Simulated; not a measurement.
Consider the ligand exchange at the Al–C bond: `C[C](C)([AlH2])S` + `C[SiH](N)Cl` → `C[SiH](Cl)[NH][AlH2]` + `CC(C)S`.

Calculated with an electronic-structure code (gas phase, PBE0-D4/def2-TZVP geometries, no zero-point term in ΔE). CCSD(T)/CBS adds triple-zeta CCSD(T) − MP2 to the extrapolated MP2 energy (def2 sets, frozen cores). Functionals use def2-TZVPP. B3LYP here is the variant with VWN-RPA as its local correlation; programs differ in this. Each species was taken in one conformer, which may not be the lowest.

| level | ΔE (kJ/mol) | difference from CCSD(T)/CBS |
| --- | --- | --- |
| PBE-D4 | -116.3 | 11.2 |
| r2SCAN-D4 | -126.8 | 0.7 |
| PBE0-D4 | -120.3 | 7.2 |
| B3LYP-D4 | -127.1 | 0.4 |
| ωB97X-V | -126.2 | 1.3 |
| ωB97M-V | -124.8 | 2.7 |
| PBE | -119.0 | 8.5 |
| r2SCAN | -127.3 | 0.2 |
| B3LYP | -131.6 | -4.1 |
| HF/def2-TZVPP | -144.3 | -16.8 |
| MP2/def2-TZVPP | -128.3 | -0.8 |
| SCS-MP2/def2-TZVPP | -132.2 | -4.7 |
| CCSD(T)/def2-TZVPP | -129.9 | -2.4 |
| MP2/def2-QZVPP | -127.2 | 0.3 |
| SCS-MP2/def2-QZVPP | -131.2 | -3.7 |
| HF/CBS(def2) | -145.1 | -17.6 |
| CCSD(T)/CBS | -127.5 | 0 |

Largest T1 diagnostic among the species: 0.010.

From PBE to PBE0 (25 % exact exchange), in def2-TZVPP and without D4, ΔE moves by −3.6 kJ/mol. In def2-TZVPP, CCSD(T) changes the Hartree–Fock value by +14.4 kJ/mol (the triples alone add +2.4 kJ/mol) and MP2 changes it by +16.0 kJ/mol.

CCSD(T)/CBS has its own doubt, a few kJ/mol and more with outer-core shells, so smaller differences from it don't rank the levels.

Wall-clock times of runs on species here (10 to 14 atoms): PBE-D4/def2-TZVPP single point (4 runs), 1.6 to 3.9 s each on 2 to 4 threads; CCSD(T)/def2-TZVPP single point (4 runs), 6 s to 16 min each on 2 to 4 threads, plus one NVIDIA H100 GPU for one of the runs. They ran on AMD EPYC 7R13 or Arm Neoverse V1 (where recorded). Some hosts and some GPUs were shared, and the program was a development build.
